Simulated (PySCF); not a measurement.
## Shieldings and the share of exact exchange

Molecule: `InChI=1S/CH6B2O/c2-1-4-3/h1-3H2`.

Molfile (atoms numbered from 1):
```
CH6B2O
     RDKit          3D

 10  9  0  0  0  0  0  0  0  0999 V2000
    1.7097    0.1241    0.2492 B   0  0  0  0  0  0  0  0  0  0  0  0
    0.3805   -0.0424   -0.5405 C   0  0  0  0  0  0  0  0  0  0  0  0
   -0.7364    0.6688   -0.0479 O   0  0  0  0  0  0  0  0  0  0  0  0
   -1.8332    0.0740    0.4347 B   0  0  0  0  0  0  0  0  0  0  0  0
    2.6863   -0.4463   -0.1780 H   0  0  0  0  0  0  0  0  0  0  0  0
    1.7839    0.7895    1.2531 H   0  0  0  0  0  0  0  0  0  0  0  0
    0.5745    0.2817   -1.5832 H   0  0  0  0  0  0  0  0  0  0  0  0
    0.1579   -1.1277   -0.6252 H   0  0  0  0  0  0  0  0  0  0  0  0
   -2.7123    0.7939    0.8459 H   0  0  0  0  0  0  0  0  0  0  0  0
   -1.9158   -1.1398    0.4440 H   0  0  0  0  0  0  0  0  0  0  0  0
  1  2  1  0
  2  3  1  0
  3  4  1  0
  1  5  1  0
  1  6  1  0
  2  7  1  0
  2  8  1  0
  4  9  1  0
  4 10  1  0
M  END
```

GIAO shieldings (ppm, equivalent atoms averaged) in PySCF on the PBE0-D3(BJ)/def2-SVP geometry, basis pcSseg-2, gas phase, non-relativistic:

```tsv
functional	exact exchange (%)	σ(B1)	σ(B4)	σ(C2)	σ(O3)
BLYP	0	-1.0	45.3	84.7	74.7
BP86	0	2.0	47.5	89.1	79.3
PBE	0	-0.5	46.2	88.6	75.5
B3LYP	20	4.8	49.4	92.4	96.0
mPW1PW91	25	8.4	51.9	98.0	104.7
BHandHLYP	50	14.0	55.8	102.5	124.9
HF	100	32.0	68.7	118.2	169.0
```

Task: Fit each shielding as a line in the percentage of exact exchange.

Result: σ(B1) = -0.2 + 0.31 x (rms 1.2 ppm); σ(B4) = 46.0 + 0.22 x (rms 0.9 ppm); σ(C2) = 87.7 + 0.31 x (rms 1.7 ppm); σ(O3) = 77.6 + 0.93 x (rms 2.2 ppm). The functionals also differ in their semilocal parts, which the line can't hold; Hartree–Fock has no correlation at all.

Task: What does the line predict for PBE0 (25 %), and what does the run give?

Result: σ(B1): 7.5 predicted, 7.4 computed; σ(B4): 51.5 predicted, 51.6 computed; σ(C2): 95.5 predicted, 98.1 computed; σ(O3): 100.8 predicted, 102.7 computed ppm.

Timing: 8 timed runs behind this (inputs of 10 atoms) needed 8.6 to 24 s of wall time each (median 17 s), on one thread of Arm Neoverse V1. Of these: HF/pcSseg-2 NMR shielding, 8.6 s; BHandHLYP/pcSseg-2 NMR shielding, 16 s; PBE0/pcSseg-2 NMR shielding, 17 s; mPW1PW91/pcSseg-2 NMR shielding, 17 s; BP86/pcSseg-2 NMR shielding, 24 s; PBE/pcSseg-2 NMR shielding, 24 s. The times give a sense of scale, and aren't a controlled comparison. The hosts were shared, so the times are rough.
